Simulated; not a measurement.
Basis sets compared for C₄H₁₆Si₆, a cluster cut from zinc blende SiC (hydrogen-capped). Charge 0, multiplicity 1. Geometry PBE-D4/def2-SVP. The program on 4 threads of Arm Neoverse V1 on a shared host; times are rough, and most runs start from earlier orbitals.

Cartesian coordinates in Å:
```
Si 0.655 -0.978 1.869
Si -1.226 -1.770 -0.495
Si -1.718 0.890 1.067
Si 1.225 1.770 0.496
Si -0.653 0.978 -1.870
Si 1.717 -0.890 -1.067
C -1.124 -0.912 1.199
C 1.766 -0.048 0.637
C -0.081 -0.826 -1.685
C -0.563 1.786 -0.150
H 1.109 -2.410 2.006
H 0.726 -0.330 3.231
H -0.788 -3.209 -0.380
H -2.645 -1.750 -1.008
H -1.673 1.557 2.419
H -3.142 0.936 0.567
H 1.301 2.445 1.844
H 2.132 2.514 -0.453
H -2.065 1.029 -2.400
H 0.240 1.713 -2.839
H 2.182 -2.322 -0.957
H 2.628 -0.173 -2.033
H -1.789 -1.452 1.909
H 2.813 -0.077 1.015
H -0.129 -1.315 -2.684
H -0.897 2.844 -0.239
```

Binding counts from free atoms (Si triplet, C triplet, H doublet) in the same basis, without a counterpoise term.

```json
{"level": "PBE-D4/def2-SVP", "functions": "244", "energy (Eh)": "-1897.3461", "HOMO (eV)": "-6.98", "LUMO (eV)": "-0.79", "binding per atom (eV)": "3.79", "wall time": "8.5 s"}
{"level": "PBE0-D4/def2-SVP", "functions": "244", "energy (Eh)": "-1897.5664", "HOMO (eV)": "-8.21", "LUMO (eV)": "0.00", "binding per atom (eV)": "3.78", "wall time": "15 s"}
```

Question: Estimate the rows for PBE-D4/def2-TZVP, PBE0-D4/def2-TZVP (with forces).

Answer: 
```
                          level  functions  energy (Eh)  HOMO (eV)  LUMO (eV)  binding per atom (eV)  wall time
               PBE-D4/def2-TZVP        442   -1898.1275      -7.04      -1.09                   3.78       23 s
PBE0-D4/def2-TZVP (with forces)        442   -1898.3378      -8.22      -0.28                   3.77       62 s
```
